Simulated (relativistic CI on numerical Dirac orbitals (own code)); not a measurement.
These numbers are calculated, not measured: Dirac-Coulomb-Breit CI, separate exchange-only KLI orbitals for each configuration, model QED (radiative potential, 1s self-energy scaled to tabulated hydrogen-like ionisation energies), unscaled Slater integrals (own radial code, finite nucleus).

The strongest absorption lines from the ground level of an ion, among the configurations computed and to levels below about 36700 eV (vacuum wavelength in nm, gf): 0.03406 (0.37), 0.04234 (0.51), 0.04237 (0.9), 0.04238 (1.6), 0.04442 (0.4), 0.04575 (0.56), 0.05883 (2.1), 0.13114 (1.1).

Which ion is it?
A. Bh CI
B. Es XCIII
C. Bh CIII
D. Bh XCIX

A. Bh CI has 7 electrons and the ground level 2s²2p³ ²P°3/2; the strongest line goes to 2s²2p²3d ²D5/2. The pattern of lines fixes the number of electrons, and along that sequence the line energies rise steadily with the charge (about as its square where n changes within one kind of shell, about linearly where n is kept but much faster in heavy ions where fine structure, which grows about as Z⁴, sets the gap, and irregularly where shells cross), which fixes Z. Configurations outside the model, such as inner-shell arrays, can give stronger lines. At this charge energies of transitions that change n are usually good to better than 1 %, and those within a shell (Δn = 0) to a few per cent.

LS names give the leading component of a level, which can be under half, so a name can repeat, a term be missing and a line seem to break the LS rules.

Cost: the run behind this needed 0.7 s of wall time on one thread (processor not recorded).
